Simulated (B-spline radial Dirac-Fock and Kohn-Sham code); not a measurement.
# Lr³⁺: L3-M23M23 lines in intermediate coupling

System: lawrencium as Lr³⁺, [Rn] 5f13 7s1 (not the ground configuration).

Level of theory: Dirac-Fock energy differences between relaxed states, corrected for Breit and QED terms; an atomic code on a B-spline grid. The two-hole levels come from diagonalising the Coulomb interaction among the jj configurations; intensities are independent-particle Coulomb rates. Kinetic energies are from the vacuum level. No correlation. Open outer shells are spectators and are not coupled to the holes.

```
kinetic energy (eV)  J  leading jj holes (weight)  leading LS term (weight)  intensity (%)
             7222.4  0                M2M2 (1.00)                ³P0 (0.66)            0.1
             8853.1  2                M2M3 (1.00)                ¹D2 (0.67)           34.5
             8866.8  1                M2M3 (1.00)                ³P1 (1.00)           15.0
            10452.3  0                M3M3 (1.00)                ¹S0 (0.66)           12.0
            10480.6  2                M3M3 (1.00)                ³P2 (0.67)           38.5
```

The strongest line, by its leading LS label ³P2, lies at 10480.6 eV. The mean weight of the leading component is 1.00 in jj and 0.73 in LS coupling, so jj labels describe these levels better.

Values without a named source are computed, but for edge energies of neutral atoms, which are taken from tables.
